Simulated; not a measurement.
Results of a calculation; reference values are marked as such.
Rn0.7+, configuration [Ar] 3d10 4s(up 1, down 0.3) 4p6 4d10 4f14 5s2 5p6 5d10 6s2 6p6 (fractional occupations, a model configuration).

Code: a radial shooting solver on a logarithmic mesh with Libxc functionals. Model: scalar-relativistic Kohn-Sham, PBE, spin-polarised, spherical densities, finite nucleus; Fermi nuclear charge, rms radius 5.6915 fm.

Energy parts (hartree):
part                       energy
total                 -23520.1216
kinetic                26947.3821
electron-nucleus      -58932.4350
Hartree                 8882.7554
exchange-correlation    -417.8241

Orbitals (lengths in bohr, moments of r in powers of bohr; <r^-3> diverges for s and p1/2; r(max) is where P^2 peaks):
| orbital | occ. | eigenvalue (hartree) | r(max) | <r^2> | <1/r> | <r^-3> |
|---|---|---|---|---|---|---|
| 1s up | 1 | -3623.020 | 0.009128 | 0.0003153 | 109.2 | - |
| 1s down | 1 | -3622.989 | 0.009128 | 0.0003153 | 109.2 | - |
| 2s up | 1 | -660.7371 | 0.05342 | 0.004752 | 25.70 | - |
| 2s down | 1 | -660.7176 | 0.05342 | 0.004752 | 25.70 | - |
| 2p up | 3 | -560.7098 | 0.04490 | 0.004118 | 22.18 | 35850 |
| 2p down | 3 | -560.6907 | 0.04490 | 0.004118 | 22.18 | 35850 |
| 3s up | 1 | -162.8310 | 0.1508 | 0.03047 | 9.517 | - |
| 3s down | 1 | -162.8101 | 0.1508 | 0.03047 | 9.517 | - |
| 3p up | 3 | -134.5278 | 0.1519 | 0.03195 | 8.508 | 8473 |
| 3p down | 3 | -134.5069 | 0.1519 | 0.03194 | 8.508 | 8473 |
| 3d up | 5 | -107.3524 | 0.1239 | 0.02650 | 7.951 | 995.8 |
| 3d down | 5 | -107.3317 | 0.1239 | 0.02650 | 7.951 | 995.8 |
| 4s up | 1 | -39.49217 | 0.3371 | 0.1429 | 4.133 | - |
| 4s down | 0.3 | -39.43895 | 0.3372 | 0.1430 | 4.132 | - |
| 4p up | 3 | -30.19220 | 0.3571 | 0.1643 | 3.692 | 2157 |
| 4p down | 3 | -30.14289 | 0.3572 | 0.1645 | 3.691 | 2155 |
| 4d up | 5 | -19.96575 | 0.3612 | 0.1813 | 3.334 | 227.9 |
| 4d down | 5 | -19.92078 | 0.3613 | 0.1815 | 3.332 | 227.7 |
| 4f up | 7 | -8.83361 | 0.3191 | 0.1914 | 2.976 | 48.89 |
| 4f down | 7 | -8.79436 | 0.3191 | 0.1918 | 2.974 | 48.85 |
| 5s up | 1 | -7.94502 | 0.7151 | 0.6490 | 1.810 | - |
| 5s down | 1 | -7.93742 | 0.7154 | 0.6496 | 1.809 | - |
| 5p up | 3 | -5.18945 | 0.7935 | 0.8302 | 1.565 | 460.4 |
| 5p down | 3 | -5.18356 | 0.7939 | 0.8311 | 1.565 | 460.2 |
| 5d up | 5 | -2.12390 | 0.9196 | 1.260 | 1.253 | 36.56 |
| 5d down | 5 | -2.12018 | 0.9202 | 1.261 | 1.252 | 36.55 |
| 6s up | 1 | -1.08999 | 1.611 | 3.648 | 0.7197 | - |
| 6s down | 1 | -1.08880 | 1.612 | 3.652 | 0.7193 | - |
| 6p up | 3 | -0.52560 | 1.980 | 6.046 | 0.5526 | 55.69 |
| 6p down | 3 | -0.52497 | 1.981 | 6.055 | 0.5523 | 55.63 |

The highest occupied level is 6p down at -14.285 eV. Summed over all electrons, <r^2> = 68.71 bohr^2, which gives a Langevin (diamagnetic) susceptibility term of -54.4 x 10^-6 cm^3/mol. Spin moment in Bohr magnetons: 0.7. The density falls to 0.001 e/bohr^3 at r = 4.31 bohr. The spin density at the nucleus is 10792 e/bohr^3 (1s 32, 2s 10, 3s 6, 4s 10740, 5s 3, 6s 1).

Cost: the calculation behind this took 0.37 s of wall time on one thread (processor not recorded).
